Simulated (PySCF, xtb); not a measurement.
C₁₀H₈S₂, SMILES C1=CC(=C2C=CSC=C2)C=CS1.

xtb with GFN2-xTB at its own geometry gives an orbital gap of 1.58 eV and a dipole moment of 0.00 D.

The structure is a stationary point at B3LYP-D3(BJ)/def2-SVP.

Task: What does PBE/def2-SVP run with PySCF give? (The exact figures need the calculation; the answer reports its results.)

Result: gap 1.92 eV (levels -3.82 and -1.90 eV), dipole 0.00 D.
